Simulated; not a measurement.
Consider the redistribution: `B[CH](C)[ZnH]` + `OB(F)CF` → `BCB(O)F` + `C[CH](F)[ZnH]`.

Calculated with an electronic-structure code (gas phase, PBE0-D4/def2-TZVP geometries, no zero-point term in ΔE). CBS: MP2 limit from def2 TZ/QZ plus the TZ coupled-cluster correction, frozen cores. Scalar relativity is left out up to krypton. Each species was taken in one conformer, which may not be the lowest.

`B[CH](C)[ZnH]`:

Cartesian coordinates in Å:
```
B 0.498 -1.361 0.107
C 0.522 0.099 -0.169
C 0.184 1.184 0.832
Zn -1.147 -0.396 -1.277
H 0.901 -2.137 -0.725
H -0.034 -1.797 1.095
H 1.132 0.456 -1.009
H -0.342 2.042 0.401
H 1.106 1.580 1.271
H -0.421 0.791 1.652
H -2.398 -0.462 -2.178
```

`OB(F)CF`:

Z-matrix (Å, degrees):
```
C
F 1 1.396
B 1 1.578 2 109.9
H 1 1.095 2 108.1 3 122.2
H 1 1.095 2 108.1 3 -122.2
F 3 1.327 1 119.1 2 179.9
O 3 1.343 1 122.4 2 -0.1
H 7 0.963 3 111.4 1 0.0
```

`BCB(O)F`:

Cartesian coordinates in Å:
```
B -1.045 -0.825 0.457
C -0.386 0.572 0.409
B 1.084 0.357 -0.137
O 1.386 0.009 -1.409
F 2.119 0.509 0.681
H -1.453 -1.329 -0.552
H -1.108 -1.454 1.472
H -0.328 1.074 1.375
H -0.885 1.210 -0.330
H 0.616 -0.123 -1.965
```

`C[CH](F)[ZnH]`:

```xyz
9

C     0.440    0.782    0.714
C    -0.139   -0.528    0.238
F     0.855   -1.526    0.370
Zn   -0.752   -0.597   -1.644
H     1.267    1.119    0.084
H    -0.332    1.557    0.698
H     0.812    0.697    1.741
H    -0.946   -0.829    0.917
H    -1.204   -0.675   -3.118
```

```tsv
level	ΔE (kJ/mol)
MP2/def2-TZVPP	43.7
HF/CBS(def2)	25.1
MP2/CBS(def2)	41.0
CCSD/CBS(def2)	35.7
```

**Question.** What does CCSD(T)/CBS give? (An estimate is asked.)

**Answer.** Computed: +39.1 kJ/mol. The listed levels differ from it by 4.6, -14.0, 1.9, -3.4 kJ/mol.

Largest T1 diagnostic among the species: 0.014.

In def2-TZVPP, CCSD(T) changes the Hartree–Fock value by +16.8 kJ/mol (the triples alone add +3.4 kJ/mol) and MP2 by +18.8 kJ/mol.

Wall times of runs on species here (8 to 11 atoms): PBE0-D4/def2-TZVPP single point (4 runs), 1.1 to 3.4 s each on 2 to 4 threads; PBE0-D4/def2-TZVP relaxation (4 runs), 14 to 53 s each on 2 to 4 threads; CCSD(T)/def2-TZVPP single point (2 runs), 37 to 84 s each on 2 threads; PBE0-D4/def2-TZVP vibrational analysis (2 runs), 46 s to 1.7 min each on 2 threads. They ran on various AMD EPYC, Arm Neoverse and Intel Xeon processors. The hosts were shared, so the times are rough. The program was a development build.
